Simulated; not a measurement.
The numbers below are computed, except where a source is named.
Bh13+, configuration [Rn] 5f8.

Code: a radial shooting solver on a logarithmic mesh with Libxc functionals. Model: Dirac Kohn-Sham, OLYP, spin-unpolarised, spherical densities, finite nucleus; open shells fill j = l - 1/2 first; Fermi nuclear charge, rms radius 5.97 fm (estimated from 0.836 A^(1/3) + 0.57 fm).

Energy parts (hartree):
| part | energy |
|---|---|
| total | -41752.2311 |
| kinetic | 56830.2240 |
| electron-nucleus | -112181.3971 |
| Hartree | 14241.1594 |
| exchange-correlation | -642.2175 |

Orbitals (lengths in bohr, moments of r in powers of bohr; <r^-3> diverges for s and p1/2; r(max) is where P^2 peaks):
| orbital | occ. | eigenvalue (hartree) | <r> | <r^-3> | <r^4> | r(max) | small-component weight |
|---|---|---|---|---|---|---|---|
| 1s1/2 | 2 | -6228.506 | 0.01070 | - | 8.342e-08 | 0.005946 | 1.83e-01 |
| 2s1/2 | 2 | -1245.869 | 0.04395 | - | 0.00001033 | 0.03780 | 4.47e-02 |
| 2p1/2 | 2 | -1211.292 | 0.03455 | - | 5.530e-06 | 0.02539 | 4.52e-02 |
| 2p3/2 | 4 | -903.0868 | 0.04705 | 62080 | 0.00001445 | 0.03652 | 3.52e-02 |
| 3s1/2 | 2 | -336.4129 | 0.1157 | - | 0.0003692 | 0.1081 | 1.56e-02 |
| 3p1/2 | 2 | -319.8065 | 0.1074 | - | 0.0003013 | 0.09876 | 1.57e-02 |
| 3p3/2 | 4 | -246.0505 | 0.1297 | 16500 | 0.0006026 | 0.1204 | 1.27e-02 |
| 3d3/2 | 4 | -220.0427 | 0.1108 | 2982 | 0.0003662 | 0.09139 | 1.26e-02 |
| 3d5/2 | 6 | -206.7171 | 0.1170 | 2065 | 0.0004393 | 0.09683 | 1.20e-02 |
| 4s1/2 | 2 | -100.1865 | 0.2485 | - | 0.006999 | 0.2392 | 6.02e-03 |
| 4p1/2 | 2 | -92.21449 | 0.2444 | - | 0.006816 | 0.2337 | 5.94e-03 |
| 4p3/2 | 4 | -71.54410 | 0.2856 | 4738 | 0.01243 | 0.2738 | 4.80e-03 |
| 4d3/2 | 4 | -59.07945 | 0.2776 | 830.9 | 0.01198 | 0.2598 | 4.58e-03 |
| 4d5/2 | 6 | -55.57737 | 0.2889 | 555.9 | 0.01392 | 0.2704 | 4.33e-03 |
| 4f5/2 | 6 | -39.18055 | 0.2687 | 149.0 | 0.01184 | 0.2224 | 3.99e-03 |
| 4f7/2 | 8 | -38.16752 | 0.2740 | 136.2 | 0.01269 | 0.2269 | 3.89e-03 |
| 5s1/2 | 2 | -31.51431 | 0.4941 | - | 0.1034 | 0.4790 | 2.23e-03 |
| 5p1/2 | 2 | -28.03646 | 0.5038 | - | 0.1143 | 0.4849 | 2.13e-03 |
| 5p3/2 | 4 | -22.21911 | 0.5834 | 1336 | 0.2039 | 0.5605 | 1.70e-03 |
| 5d3/2 | 4 | -17.09014 | 0.6184 | 211.6 | 0.2705 | 0.5820 | 1.48e-03 |
| 5d5/2 | 6 | -16.21535 | 0.6419 | 139.7 | 0.3131 | 0.6036 | 1.39e-03 |
| 6s1/2 | 2 | -11.70672 | 0.9676 | - | 1.462 | 0.9350 | 7.42e-04 |
| 6p1/2 | 2 | -10.38615 | 1.017 | - | 1.809 | 0.9770 | 6.76e-04 |
| 5f5/2 | 6 | -10.15090 | 0.7332 | 28.53 | 0.5941 | 0.6535 | 1.03e-03 |
| 5f7/2 | 2 | -9.96205 | 0.7460 | 25.86 | 0.6349 | 0.6648 | 1.00e-03 |
| 6p3/2 | 4 | -8.86925 | 1.164 | 352.6 | 3.078 | 1.123 | 5.42e-04 |

The highest occupied level is 6p3/2 at -241.34 eV. The density falls to 0.001 e/bohr^3 at r = 2.35 bohr. The electron density at the nucleus is 2.246e+07 e/bohr^3. Summed over all electrons, <r^2> = 25.62 bohr^2, which gives a Langevin (diamagnetic) susceptibility term of -20.3 x 10^-6 cm^3/mol.

The run behind this took 0.26 s of wall time on one thread (processor not recorded).
